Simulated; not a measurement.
Input (B3LYP-D3(BJ)/def2-TZVP):

Input:
```yaml
crystal:
  periodic: [false, false, false]
  atoms:
    - {symbol: As, position_ang: [-0.00000000, -0.00000000, -0.04516217]}
    - {symbol: H, position_ang: [0.00000000, 0.00000000, 1.49035146]}
basis:
  gaussian:
    orbitals: def2-TZVP
hamiltonian:
  xc: b3lyp
  dispersion: d3bj
magnetization: {spin_polarized: true, initial_magnetization: 2}
phonons: {temperatures: {t_min: 298.15, t_max: 298.15, t_step: 100}}
```

Output:

```
WARN dft: RAYON_NUM_THREADS=1 ignored (pool sized by the plan → 1); use --threads N
Functional definition: B3LYP
integrals: 0.01 GiB planned
382 factors; integrals over basis functions are off by at most 2.6e-4 eV
mean field: 0.16 GiB planned
mean field evaluation 1: about -60857.0322 eV, gradient 7.8e0 eV
mean field evaluation 2: about -60857.1759 eV, gradient 5.4e0 eV
mean field evaluation 4: about -60857.2508 eV, gradient 2.3e-1 eV
mean field evaluation 8: about -60857.2541 eV, gradient 4.2e-3 eV
mean field -60857.25412204 eV, -2236.4628384565 hartree, gradient 9.5e-6 eV, S^2 2.003883; 0 other end points of the search recorded, 0 dependent functions left out
the calculation of the forces begins
reference -60857.25429341 eV, -2236.4628447543 hartree; 18, 16 occupied and 36, 38 virtual orbitals, 382 factors
these checks for a lower state are left out or cut short: stability, starts, cluster_reference, orbital_swaps, neighbouring_geometries, increment
integrals: 0.01 GiB planned
382 factors; integrals over basis functions are off by at most 2.6e-4 eV
mean field: 0.16 GiB planned
mean field evaluation 16: about -60857.2510 eV, gradient 6.0e-2 eV
mean field -60857.25412204 eV, -2236.4628384566 hartree, gradient 2.4e-7 eV, S^2 2.003883; 0 other end points of the search recorded, 0 dependent functions left out
the calculation of the forces begins
reference -60857.25429341 eV, -2236.4628447544 hartree; 18, 16 occupied and 36, 38 virtual orbitals, 382 factors
these checks for a lower state are left out or cut short: stability, starts, cluster_reference, orbital_swaps, neighbouring_geometries, increment
integrals: 0.01 GiB planned
382 factors; integrals over basis functions are off by at most 2.6e-4 eV
mean field: 0.16 GiB planned
mean field -60857.25412204 eV, -2236.4628384566 hartree, gradient 2.4e-7 eV, S^2 2.003883; 0 other end points of the search recorded, 0 dependent functions left out
the calculation of the forces begins
reference -60857.25429341 eV, -2236.4628447544 hartree; 18, 16 occupied and 36, 38 virtual orbitals, 382 factors
these checks for a lower state are left out or cut short: stability, starts, cluster_reference, orbital_swaps, neighbouring_geometries, increment
integrals: 0.01 GiB planned
382 factors; integrals over basis functions are off by at most 2.6e-4 eV
mean field: 0.16 GiB planned
mean field evaluation 32: about -60857.2541 eV, gradient 1.6e-5 eV
mean field -60857.25412204 eV, -2236.4628384566 hartree, gradient 2.4e-7 eV, S^2 2.003883; 0 other end points of the search recorded, 0 dependent functions left out
the calculation of the forces begins
reference -60857.25429341 eV, -2236.4628447544 hartree; 18, 16 occupied and 36, 38 virtual orbitals, 382 factors
these checks for a lower state are left out or cut short: stability, starts, cluster_reference, orbital_swaps, neighbouring_geometries, increment
integrals: 0.01 GiB planned
382 factors; integrals over basis functions are off by at most 2.6e-4 eV
mean field: 0.16 GiB planned
mean field -60857.25412204 eV, -2236.4628384566 hartree, gradient 2.4e-7 eV, S^2 2.003883; 0 other end points of the search recorded, 0 dependent functions left out
the calculation of the forces begins
reference -60857.25429341 eV, -2236.4628447544 hartree; 18, 16 occupied and 36, 38 virtual orbitals, 382 factors
these checks for a lower state are left out or cut short: stability, starts, cluster_reference, orbital_swaps, neighbouring_geometries, increment
integrals: 0.01 GiB planned
382 factors; integrals over basis functions are off by at most 2.6e-4 eV
mean field: 0.16 GiB planned
mean field -60857.25406766 eV, -2236.4628364583 hartree, gradient 1.3e-6 eV, S^2 2.003875; 0 other end points of the search recorded, 0 dependent functions left out
the calculation of the forces begins
reference -60857.25423902 eV, -2236.4628427554 hartree; 18, 16 occupied and 36, 38 virtual orbitals, 382 factors
these checks for a lower state are left out or cut short: stability, starts, cluster_reference, orbital_swaps, neighbouring_geometries, increment
integrals: 0.01 GiB planned
382 factors; integrals over basis functions are off by at most 2.6e-4 eV
mean field: 0.16 GiB planned
mean field -60857.25407181 eV, -2236.4628366108 hartree, gradient 1.3e-6 eV, S^2 2.003890; 0 other end points of the search recorded, 0 dependent functions left out
the calculation of the forces begins
reference -60857.25424320 eV, -2236.4628429092 hartree; 18, 16 occupied and 36, 38 virtual orbitals, 382 factors
these checks for a lower state are left out or cut short: stability, starts, cluster_reference, orbital_swaps, neighbouring_geometries, increment
integrals: 0.01 GiB planned
382 factors; integrals over basis functions are off by at most 2.6e-4 eV
mean field: 0.16 GiB planned
mean field evaluation 64: about -60857.2541 eV, gradient 2.4e-7 eV
mean field -60857.25412204 eV, -2236.4628384566 hartree, gradient 2.4e-7 eV, S^2 2.003883; 0 other end points of the search recorded, 0 dependent functions left out
the calculation of the forces begins
reference -60857.25429341 eV, -2236.4628447544 hartree; 18, 16 occupied and 36, 38 virtual orbitals, 382 factors
these checks for a lower state are left out or cut short: stability, starts, cluster_reference, orbital_swaps, neighbouring_geometries, increment
integrals: 0.01 GiB planned
382 factors; integrals over basis functions are off by at most 2.6e-4 eV
mean field: 0.16 GiB planned
mean field -60857.25412204 eV, -2236.4628384566 hartree, gradient 2.4e-7 eV, S^2 2.003883; 0 other end points of the search recorded, 0 dependent functions left out
the calculation of the forces begins
reference -60857.25429341 eV, -2236.4628447544 hartree; 18, 16 occupied and 36, 38 virtual orbitals, 382 factors
these checks for a lower state are left out or cut short: stability, starts, cluster_reference, orbital_swaps, neighbouring_geometries, increment
integrals: 0.01 GiB planned
382 factors; integrals over basis functions are off by at most 2.6e-4 eV
mean field: 0.16 GiB planned
mean field -60857.25412204 eV, -2236.4628384566 hartree, gradient 2.4e-7 eV, S^2 2.003883; 0 other end points of the search recorded, 0 dependent functions left out
the calculation of the forces begins
reference -60857.25429341 eV, -2236.4628447544 hartree; 18, 16 occupied and 36, 38 virtual orbitals, 382 factors
these checks for a lower state are left out or cut short: stability, starts, cluster_reference, orbital_swaps, neighbouring_geometries, increment
integrals: 0.01 GiB planned
382 factors; integrals over basis functions are off by at most 2.6e-4 eV
mean field: 0.16 GiB planned
mean field -60857.25412204 eV, -2236.4628384566 hartree, gradient 2.4e-7 eV, S^2 2.003883; 0 other end points of the search recorded, 0 dependent functions left out
the calculation of the forces begins
reference -60857.25429341 eV, -2236.4628447544 hartree; 18, 16 occupied and 36, 38 virtual orbitals, 382 factors
these checks for a lower state are left out or cut short: stability, starts, cluster_reference, orbital_swaps, neighbouring_geometries, increment
integrals: 0.01 GiB planned
382 factors; integrals over basis functions are off by at most 2.6e-4 eV
mean field: 0.16 GiB planned
mean field -60857.25407181 eV, -2236.4628366108 hartree, gradient 1.3e-6 eV, S^2 2.003890; 0 other end points of the search recorded, 0 dependent functions left out
the calculation of the forces begins
reference -60857.25424320 eV, -2236.4628429092 hartree; 18, 16 occupied and 36, 38 virtual orbitals, 382 factors
these checks for a lower state are left out or cut short: stability, starts, cluster_reference, orbital_swaps, neighbouring_geometries, increment
integrals: 0.01 GiB planned
382 factors; integrals over basis functions are off by at most 2.6e-4 eV
mean field: 0.16 GiB planned
mean field evaluation 96: about -60857.2541 eV, gradient 6.0e-5 eV
mean field -60857.25406766 eV, -2236.4628364583 hartree, gradient 1.3e-6 eV, S^2 2.003875; 0 other end points of the search recorded, 0 dependent functions left out
the calculation of the forces begins
reference -60857.25423902 eV, -2236.4628427554 hartree; 18, 16 occupied and 36, 38 virtual orbitals, 382 factors
Total energy: -60857.27555675 eV, -2236.4636261675 hartree
Atom 0 at    -0.000000    -0.000000    -0.045162 Å, force    -0.000000     0.000000    -0.000722 eV/Å
Atom 1 at     0.000000     0.000000     1.490351 Å, force    -0.000000    -0.000000     0.000722 eV/Å
Dipole moment:    -0.000000     0.000000     0.029693 e Å
Vibrations: 2139.17 cm⁻¹, zero-point energy 0.132612 eV
```
